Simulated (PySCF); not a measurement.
C4H11NSi, SMILES N[Si@H](/C=C/C)C.

The structure is a stationary point at B3LYP-D3(BJ)/def2-SVP. The structure was generated by enumeration; whether it is a known compound was not checked. One conformer was computed; it need not be the lowest.

Two levels are set side by side: TDA-PBE/def2-SVPD (PySCF) and TDA-PBE0/def2-SVPD (PySCF). Vertical, same geometry. The lowest singlet is HOMO→LUMO 99 % with PBE and HOMO→LUMO 97 % with the other functional; states are paired by order. Differences are taken from unrounded values.

| quantity | TDA-PBE0 |
|---|---|
| lowest singlet excitation (eV) | 5.92 |
| lowest triplet excitation (TDA) (eV) | 4.15 |
| first bright state (f over 0.05) (eV) | 7.09 |
| its oscillator strength | 0.58 |

Q: What does TDA-PBE give, and how far is it from TDA-PBE0? (The exact figures need the calculation; the answer reports its results.)

A: 
```json
[
 {"quantity": "lowest singlet excitation (eV)", "TDA-PBE": "4.84", "TDA-PBE minus TDA-PBE0": "-1.08"},
 {"quantity": "lowest triplet excitation (TDA) (eV)", "TDA-PBE": "4.26", "TDA-PBE minus TDA-PBE0": "0.10"},
 {"quantity": "first bright state (f over 0.05) (eV)", "TDA-PBE": "6.45", "TDA-PBE minus TDA-PBE0": "-0.64"},
 {"quantity": "its oscillator strength", "TDA-PBE": "0.32", "TDA-PBE minus TDA-PBE0": "-0.26"}
]
```

A lower first singlet is the usual sign of a functional without exact exchange. Differences between two approximate levels are no errors against the true value.

Rough cost on one machine, each run with all the roots and properties that it gave: TDA-PBE0 against TDA-PBE about 3 times.
